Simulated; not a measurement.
Reactions of C2H7GaTe, SMILES `[CH3][Ga]([CH3])[TeH]`.

Calculated with an electronic-structure code (gas phase, PBE0-D4/def2-TZVP geometries, no zero-point term in ΔE). CCSD(T)/CBS is the MP2 limit (def2-TZVPP, def2-QZVPP) plus CCSD(T) − MP2 in def2-TZVPP, frozen cores. This one scheme is used for every species. Elements past krypton have def2 core potentials. For Ga, Ge, I, Se, Te outer-core shells are correlated without core-valence functions, which leaves a few kJ/mol of doubt a bond. Scalar relativity is left out up to krypton. One conformer a species, not always the lowest.

Question: Order these by ΔE at CCSD(T)/CBS, lowest first. (An estimate is asked.)
A. `[CH3][Ga]([CH3])[TeH]` + `FCI` → `[CH3][Ga]([CH3])[F]` + `[TeH]CI`
B. `[CH3][Ga]([CH3])[TeH]` + `BO` → `OB[TeH]` + `[CH3][GaH][CH3]`
C. `[CH3][Ga]([CH3])[TeH]` + H₂Se → `[CH3][Ga]([CH3])[SeH]` + H₂Te
D. `[CH3][Ga]([CH3])[TeH]` + `O[SiH2][SiH3]` → `O[SiH]([SiH3])[TeH]` + `[CH3][GaH][CH3]`
E. `[CH3][Ga]([CH3])[TeH]` + `C[C](=N)[GeH3]` → `C/[C]([GeH3])=[N]\[Ga]([CH3])[CH3]` + H₂Te
F. `[CH3][Ga]([CH3])[TeH]` + `CI` → `[TeH]CI` + `[CH3][GaH][CH3]`

Answer: A (-41.0 kJ/mol), C (+7.5 kJ/mol), D (+57.4 kJ/mol), B (+83.1 kJ/mol), E (+94.6 kJ/mol), F (+175.3 kJ/mol).

Largest T1 diagnostic: 0.014, for `BO`.

Wall times of runs on species here: PBE0-D4/def2-TZVP vibrational analysis (13 runs), 1.5 s to 3.7 min each. They ran on 2 to 4 threads of various AMD EPYC, Arm Neoverse and Intel Xeon processors (where recorded). Some shared hosts; development build.
